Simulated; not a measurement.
Total energies of trans-[CoCl2(en)2]+ (C4H16Cl2CoN4⁺) from the program at PBE0-D4/def2-TZVP, gas phase (1 Eh = 27.2114 eV = 2625.5 kJ/mol). The reference geometry is relaxed at r2SCAN-D4/def2-SVP.

```tsv
state	geometry	energy (Eh)
charge 1 singlet	reference	-2683.44337
charge 2 doublet	reference	-2682.98470
charge 2 doublet	relaxed at r2SCAN-D4/def2-SVP	-2682.98794
charge 0 doublet	reference	-2683.62685
charge 0 doublet	relaxed at r2SCAN-D4/def2-SVP	-2683.64680
charge 1 triplet	relaxed at r2SCAN-D4/def2-SVP	-2683.41539
charge 1 quintet	relaxed at r2SCAN-D4/def2-SVP	-2683.40795
```

Single mean-field runs in def2-TZVP are fitted with def2-universal-jkfit.

Work out the vertical ionisation energy to the doublet.

E(charge 2 doublet) − E(charge 1 singlet) = -2682.98470 − (-2683.44337) = 0.45867 Eh = 12.48 eV. For comparison, −ε of the highest occupied level is 11.14 eV at this level, 1.34 eV less.

Work out the vertical electron affinity, to the doublet.

E(charge 1 singlet) − E(charge 0 doublet) = -2683.44337 − (-2683.62685) = 0.18348 Eh = 4.99 eV.

Give the fundamental gap IE − EA, the Mulliken electronegativity (IE + EA)/2 and the hardness (IE − EA)/2.

From the values in Eh: IE − EA = 0.45867 − 0.18348 = 0.27519 Eh = 7.49 eV; (IE + EA)/2 = 8.74 eV; (IE − EA)/2 = 3.74 eV. The HOMO–LUMO gap of the same run is 5.25 eV, 2.24 eV smaller than the fundamental gap.

How much does the charge 2 doublet relax, and what is the adiabatic ionisation energy?

Relaxation: -2682.98470 − (-2682.98794) = 0.00324 Eh = 0.09 eV. Adiabatic ionisation energy: 0.45543 Eh = 12.39 eV, without zero-point energy. 

How much does the charge 0 doublet relax, and what is the adiabatic electron affinity?

Relaxation: -2683.62685 − (-2683.64680) = 0.01995 Eh = 0.54 eV. Adiabatic electron affinity: 0.20343 Eh = 5.54 eV, without zero-point energy. 

Which of the charge 1 states is lowest, and how far above it are the others?

The singlet. triplet: -2683.41539 − (-2683.44337) = 0.02798 Eh = 73.5 kJ/mol; quintet: -2683.40795 − (-2683.44337) = 0.03542 Eh = 93.0 kJ/mol.

The restricted singlet is unstable towards broken spin symmetry in Hartree–Fock (as tested in another run); at PBE0-D4/def2-TZVP this wasn't settled.

Time and hardware: 7 timed runs behind this (PBE0-D4/def2-TZVP single point; inputs of 27 atoms) took 2.3 to 28 s of wall time each (median 7.5 s), on one NVIDIA H100 GPU, with 2 threads of AMD EPYC 7R13. Launch command: `dft run in.yaml --threads 2 --pin off --events-out ev --progress --plain --max-ram 22528MiB --backend cuda --devices 0, --max-vram 18GiB`. The hosts and some GPUs were shared, and the program was a development build.
